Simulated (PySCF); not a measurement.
SnHMe2(NHEt): computed shieldings and shifts

SnHMe2(NHEt), C4H13NSn, point group C1.

Bonds: Sn1-C3, Sn1-C7, Sn1-N11, N11-C12, C12-C13. Sn1 carries H2; C3 carries H4, H5, H6; C7 carries H8, H9, H10; N11 carries H14; C12 carries H15, H16; C13 carries H17, H18, H19.

GIAO calculations in PySCF 2.14 on the PBE0-D3(BJ)/def2-SVP structure: isolated species, scalar relativity only through the core potential, equivalent atoms averaged; basis pcSseg-1 (def2-TZVP on Sn).

Q: Give the isotropic shieldings (ppm) with KT2, PBE0.

A: 
| atoms | environment | KT2 | PBE0 |
| --- | --- | --- | --- |
| N11 | nitrogen bonded to C, Sn, H | 212.5 | 225.5 |
| C12 | carbon bonded to C, N, 2 H | 135.6 | 140.2 |
| C13 | carbon bonded to C, 3 H | 158.1 | 160.2 |
| C3/C7 | carbon bonded to Sn, 3 H | 190.7 | 193.0 |
| H2 | hydrogen on a Sn bonded to 2 C, N | 25.23 | 25.68 |
| H15/H16 | hydrogen on a carbon bonded to C, N | 28.16 | 28.43 |
| H17/H18/H19 | hydrogen on a carbon bonded to C | 30.17 | 30.28 |
| H4/H5/H6/H8/H9/H10 | hydrogen on a carbon bonded to Sn | 30.94 | 31.08 |
| H14 | hydrogen on a nitrogen bonded to C, Sn | 31.30 | 31.71 |
| HOMO–LUMO gap (eV) | – | 4.61 | 6.87 |

Q: And the chemical shifts, against references computed in the same way?

A: 
```json
{"atoms": "N11", "nucleus, reference": "$^{15}$N, NH3", "KT2": "51.8", "PBE0": "40.2"}
{"atoms": "C12", "nucleus, reference": "$^{13}$C, TMS", "KT2": "47.6", "PBE0": "44.2"}
{"atoms": "C13", "nucleus, reference": "$^{13}$C, TMS", "KT2": "25.1", "PBE0": "24.2"}
{"atoms": "C3/C7", "nucleus, reference": "$^{13}$C, TMS", "KT2": "-7.4", "PBE0": "-8.6"}
{"atoms": "H2", "nucleus, reference": "$^{1}$H, TMS", "KT2": "5.95", "PBE0": "5.58"}
{"atoms": "H15/H16", "nucleus, reference": "$^{1}$H, TMS", "KT2": "3.02", "PBE0": "2.84"}
{"atoms": "H17/H18/H19", "nucleus, reference": "$^{1}$H, TMS", "KT2": "1.01", "PBE0": "0.99"}
{"atoms": "H4/H5/H6/H8/H9/H10", "nucleus, reference": "$^{1}$H, TMS", "KT2": "0.24", "PBE0": "0.19"}
{"atoms": "H14", "nucleus, reference": "$^{1}$H, TMS", "KT2": "-0.12", "PBE0": "-0.45"}
```

Q: Which part of the shielding of N11 depends on the functional?

A: Diamagnetic: KT2 324, PBE0 323 ppm; paramagnetic: KT2 -111, PBE0 -98 ppm. The diamagnetic part, set mainly by inner electrons, hardly moves; the paramagnetic part goes with low-lying magnetically allowed excitations and carries the spread.

Sn is described by an effective core potential, so it has no shielding of its own here; spin–orbit effects on the atoms bonded to it, which can be large, are absent, and the values of these neighbours are rough. Experimental scales use liquid or dissolved standards, which lie at an offset from isolated NH3 (liquid NH3: subtract about 20 ppm).

Wall times with 19 atoms in the input: PBE0/pcSseg-1 Sn:def2-TZVP NMR shielding, 1.8 min; KT2/pcSseg-1 Sn:def2-TZVP NMR shielding, 2.2 min. They ran on one thread of Intel Xeon at 2.5 GHz. The times give a sense of scale, and aren't a controlled comparison. The hosts were shared, so the times are rough.
